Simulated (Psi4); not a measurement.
Intended: C2H8Si (SMILES C[SiH2]C), singlet, at a GFN2-xTB geometry, CCSD/6-31G (Psi4).

Input for Psi4:
```
memory 2 GB

molecule mol {
0 1
Si    0.035461   -0.433480   -0.370373
C     1.457530    0.738733    0.087122
C    -1.522904    0.060402    0.595673
H     0.407409   -1.814471   -0.032555
H    -0.230713   -0.345479   -1.812943
H     1.215766    1.770295   -0.153907
H     2.365254    0.481517   -0.450450
H     1.682822    0.695107    1.149198
H    -2.356130   -0.593044    0.355159
H    -1.827838    1.077587    0.365422
H    -1.360782    0.002399    1.668527
}

set {
  basis 6-31g
  reference rhf
  docc [18, 1]
}

energy('ccsd')
print_variables()
```

Output, abridged:

```
   => Loading Basis Set <=

    Name: 6-31G
    Role: ORBITAL
    Keyword: BASIS

Traceback (most recent call last):
  File "psi4", line 375, in <module>
  File "<string>", line 33, in <module>
  File "site-packages/psi4/driver/driver.py", line 533, in energy
  File "site-packages/psi4/driver/procrouting/proc.py", line 871, in select_ccsd
  File "site-packages/psi4/driver/procrouting/proc.py", line 3066, in run_ccenergy
  File "site-packages/psi4/driver/procrouting/proc.py", line 1939, in scf_helper
  File "site-packages/psi4/driver/procrouting/proc.py", line 1438, in scf_wavefunction_factory

RuntimeError:
Fatal Error: Input DOCC array has the wrong dimensions
The most recent 5 function calls were:

psi::PsiException::PsiException(std::__cxx11::basic_string<char, std::char_traits<char>, std::allocator<char> >, char const*, int)

Printing out the relevant lines from the Psithon --> Python processed input file:
    ""","mol")
    core.IO.set_default_namespace("mol")
    core.set_global_option("BASIS", "6-31g")
    core.set_global_option("REFERENCE", "rhf")
    core.set_global_option("DOCC", [18, 1])
--> energy('ccsd')
    print_variables()

!----------------------------------------------------------------------------------!
!                                                                                  !
! Fatal Error: Input DOCC array has the wrong dimensions                           !
! The most recent 5 function calls were:                                           !
! psi::PsiException::PsiException(std::__cxx11::basic_string<char,                 !
!     std::char_traits<char>, std::allocator<char> >, char const*, int)            !
!                                                                                  !
!----------------------------------------------------------------------------------!
```

Q: Find the mistake and give the fix.

A: docc doesn't fit the electrons and irreps. The program stops before any SCF cycle: `Fatal Error: Input DOCC array has the wrong dimensions`. Mend: drop docc.
```diff
   reference rhf
-  docc [18, 1]
 }
```
The mended run converges to -369.53393 Eh.
